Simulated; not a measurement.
Reaction (redistribution): `F[SiH](F)Br` + `CN([SiH3])[SiH2]O` → `CN([SiH2]O)[SiH](F)F` + `[SiH3]Br`

Calculated with an electronic-structure code (gas phase, PBE0-D4/def2-TZVP geometries, no zero-point term in ΔE). CCSD(T)/CBS adds triple-zeta CCSD(T) − MP2 to the extrapolated MP2 energy (def2 sets, frozen cores). DFT in def2-TZVPP. For Br outer-core shells are correlated without core-valence functions, which leaves a few kJ/mol of doubt a bond. Scalar relativity is left out up to krypton. One conformer a species, not always the lowest.

`F[SiH](F)Br`:

Cartesian coordinates in Å:
```
F 1.101 -0.816 0.834
Si -0.052 -0.013 0.116
F -1.202 -1.037 -0.231
Br 0.721 0.846 -1.736
H -0.568 1.021 1.017
```

`CN([SiH3])[SiH2]O`:

Cartesian coordinates in Å:
```
C 1.558 -0.148 -0.080
N 0.101 -0.254 -0.092
Si -0.618 -0.645 -1.616
Si -0.789 0.200 1.306
O -1.139 1.803 1.452
H 1.934 -0.135 0.947
H 1.915 0.759 -0.581
H 2.018 -1.007 -0.580
H -0.084 -1.947 -2.106
H -2.088 -0.724 -1.435
H -0.298 0.377 -2.652
H -2.111 -0.458 1.250
H 0.036 -0.219 2.473
H -0.436 2.398 1.715
```

`CN([SiH2]O)[SiH](F)F`:

Z-matrix (Å, degrees):
```
C
N 1 1.472
H 1 1.092 2 110.8
H 1 1.093 2 110.2 3 -118.7
H 1 1.093 2 111.7 3 121.1
Si 2 1.728 1 116.8 3 152.8
Si 2 1.695 1 118.2 3 -31.0
O 6 1.643 2 113.6 1 63.5
H 6 1.484 2 105.9 1 -173.4
H 6 1.479 2 109.1 1 -51.3
F 7 1.589 2 110.0 1 51.8
F 7 1.591 2 111.5 1 -63.3
H 7 1.468 2 111.9 1 174.5
H 8 0.958 6 118.2 2 65.9
```

`[SiH3]Br`:

Z-matrix (Å, degrees):
```
Si
Br 1 2.219
H 1 1.480 2 108.4
H 1 1.481 2 108.4 3 -120.0
H 1 1.481 2 108.4 3 120.0
```

```
        level  ΔE (eV)
      ωB97M-V    -0.30
HF/def2-QZVPP    -0.36
```

**Question.** What does CCSD(T)/CBS give? (Best estimate.)

**Answer.** Computed: -0.30 eV. The listed levels differ from it by 0.00, -0.06 eV.

Largest T1 diagnostic among the species: 0.012.

In def2-TZVPP, CCSD(T) changes the Hartree–Fock value by +0.06 eV (the triples alone add +0.01 eV) and MP2 changes it by +0.08 eV.

CCSD(T)/CBS has its own doubt, a few kJ/mol and more with outer-core shells, so smaller differences from it don't rank the levels.

Wall times of runs on species here (5 to 14 atoms): PBE0-D4/def2-TZVPP single point (4 runs), 0.9 to 10 s each on 2 to 4 threads, plus one NVIDIA H100 GPU for 2 of the runs; wB97M-V/def2-TZVPP single point (4 runs), 3.5 to 18 s each on 2 to 4 threads, plus one NVIDIA H100 GPU for 2 of the runs; PBE0-D4/def2-TZVP vibrational analysis (2 runs), 20 to 79 s each on 2 to 4 threads; CCSD(T)/def2-QZVPP single point, 89 s on 4 threads. They ran on AMD EPYC 7R13 or Arm Neoverse V1 (where recorded). Some hosts and some GPUs were shared with other jobs. The program was a development build.
